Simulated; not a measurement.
Isoelectronic series with 16 electrons, each ion in its NIST ground configuration. Method: scalar-relativistic Kohn-Sham, r2SCAN, spin-polarised, spherical densities, finite nucleus; open shells are filled with parallel spins first (spin-orbit coupling, left out, can overturn this in heavy ions); meta-GGA in the generalised Kohn-Sham scheme; Fermi nuclear charge, rms radius of each element as measured or else 0.836 A^(1/3) + 0.57 fm; computed with a radial shooting solver on a logarithmic mesh with Libxc functionals. Total energies (hartree) and orbital eigenvalues (eV):

| ion | configuration | E (hartree) | 3p down | 3p up | 3s down |
|---|---|---|---|---|---|
| S | [Ne] 3s2 3p4 | -399.21809 | -5.8750 | -8.1294 | -16.4974 |
| Cr8+ | [Ne] 3s2 3p4 | -1028.46737 | -196.7998 | -202.8249 | -228.6802 |
| Ge16+ | [Ne] 3s2 3p4 | -1967.42882 | -588.7900 | -598.3510 | -644.9853 |
| Zr24+ | [Ne] 3s2 3p4 | -3224.81244 | -1180.037 | -1193.119 | -1266.850 |
| Cd32+ | [Ne] 3s2 3p4 | -4813.19384 | -1973.610 | -1990.227 | -2102.111 |
| Ba40+ | [Ne] 3s2 3p4 | -6749.3889 | -2974.241 | -2994.422 | -3162.313 |
| Gd48+ | [Ne] 3s2 3p4 | -9055.3492 | -4188.046 | -4211.830 | -4463.178 |
| Hf56+ | [Ne] 3s2 3p4 | -11759.7243 | -5622.525 | -5649.961 | -6025.813 |
| Hg64+ | [Ne] 3s2 3p4 | -14900.0495 | -7286.661 | -7317.813 | -7878.591 |
| Ra72+ | [Ne] 3s2 3p4 | -18525.7458 | -9191.062 | -9226.016 | -10059.92 |
| Cm80+ | [Ne] 3s2 3p4 | -22705.0534 | -11348.12 | -11386.99 | -12623.72 |
| Rf88+ | [Ne] 3s2 3p4 | -27531.7167 | -13772.28 | -13815.22 | -15646.18 |

Time and hardware: 12 timed runs behind this took 0.08 to 3 s of wall time each (median 0.1 s), on one thread of Arm Neoverse V2. The hosts were shared, so the times are rough.
